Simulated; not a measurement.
Consider the cleavage of the Si–Si bond: `COB[SiH2][SiH3]` + `[SiH3][GaH][SH]` → `[SiH3][S][GaH][SiH3]` + `COB[SiH3]`.

Calculated with an electronic-structure code (gas phase, PBE0-D4/def2-TZVP geometries, no zero-point term in ΔE). CCSD(T)/CBS is the MP2 limit (def2-TZVPP, def2-QZVPP) plus CCSD(T) − MP2 in def2-TZVPP, frozen cores. Functionals use def2-TZVPP. B3LYP here is the variant with VWN-RPA as its local correlation; programs differ in this. For Ga outer-core shells are correlated without core-valence functions, which leaves a few kJ/mol of doubt a bond. Scalar relativity is left out up to krypton. Each species was taken in one conformer, which may not be the lowest.

(1) Is it downhill or uphill in electronic energy at CCSD(T)/CBS, and by how much? (An estimate is asked.)

(2) What do these levels give: B3LYP-D4, B2PLYP, PBE, B3LYP, MP2/def2-TZVPP, MP2/CBS(def2)? (Estimate.)

Largest T1 diagnostic among the species: 0.015.

## Answers

(1) Computed: Downhill: ΔE = -0.55 eV.

(2) The calculation gave: B3LYP-D4 -0.51, B2PLYP -0.53, PBE -0.38, B3LYP -0.48, MP2/def2-TZVPP -0.61, MP2/CBS(def2) -0.65 eV.

From PBE to PBE0 (25 % exact exchange), in def2-TZVPP and without D4, ΔE moves by −0.05 eV.

Wall times of runs on species here (8 to 14 atoms): PBE0-D4/def2-TZVPP single point (4 runs), 2.6 to 4.1 s each; CCSD(T)/def2-TZVPP single point (4 runs), 56 s to 16 min each. They ran on 2 to 4 threads of various Arm Neoverse and Intel Xeon processors. The hosts were shared, so the times are rough. The program was a development build.
